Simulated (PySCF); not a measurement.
Ga(NH2Me)Me3, C₄H₁₄GaN.
Geometry (PBE0-D3(BJ)/def2-SVP, Å), atoms numbered from 1 in this order:
```xyz
20
C4H14GaN angstrom
Ga    -0.1226   -0.2033   -0.7180
N     -0.1339   -0.2583    1.4502
C      0.5106    0.8724    2.1127
H      0.3054   -1.1385    1.7204
H     -1.1130   -0.3341    1.7267
H      0.4708    0.8111    3.2126
H      1.5622    0.9218    1.7990
H      0.0251    1.8032    1.7902
C      1.8482   -0.2184   -1.0293
H      2.0658   -0.3498   -2.1022
H      2.3503   -1.0475   -0.5023
H      2.3324    0.7232   -0.7218
C     -1.1129    1.5036   -1.0101
H     -1.3540    1.6195   -2.0797
H     -0.5369    2.3964   -0.7158
H     -2.0747    1.5269   -0.4698
C     -1.1326   -1.8964   -1.0305
H     -2.1123   -1.9020   -0.5225
H     -0.5763   -2.7911   -0.7044
H     -1.3392   -2.0246   -2.1060
```

Theory: PBE0-D3(BJ)/def2-SVP geometry optimisation, gas phase (PySCF 2.14.0).

Problem. Which atoms are bound to Ga1, and at what distances?

Solution. 4 atoms: C13 1.995 Å, C9 1.995 Å, C17 1.996 Å, N2 2.169 Å. The nearest atom not counted as bound is H14, at 2.59 Å (others tie with it).

Problem. List the angles at Ga1.

Solution. 
```tsv
angle	degrees	distance of the outer atoms (Å)
C9–Ga1–C13	118.3	3.43
C9–Ga1–C17	118.0	3.42
C13–Ga1–C17	116.9	3.40
N2–Ga1–C13	99.5	3.18
N2–Ga1–C9	99.3	3.17
N2–Ga1–C17	97.6	3.14
```

Problem. What is the shape at Ga1?

Solution. Distorted tetrahedral: angles from 97.6° to 118.3°; τ4 = (360° − α − β)/141° = 0.88 with α and β the two widest (0 for a square, 1 for a tetrahedron).

Problem. What are the other bond lengths?

Solution. N2–C3 1.460 Å; N2–H4, N2–H5 1.020 Å; C3–H6, C3–H7, C3–H8 1.100 Å; C9–H10 and 8 like bonds 1.103 Å.

Problem. Give some angles away from the centre.

Solution. Ga1–N2–C3 115.6°.

Point group: near Cs, missed by 0.24 Å at most; the miss may be what the optimiser left on a soft mode. Charge 0, singlet. Not checked by PBE0-D3(BJ)/def2-SVP frequencies.

Hardware: one thread of an Arm Neoverse V1, no GPU, shared host with 32 logical CPUs at a one-minute load of 9.8. Cost: 1.7 min, 0.72 GiB resident at most. This is the geometry optimisation.
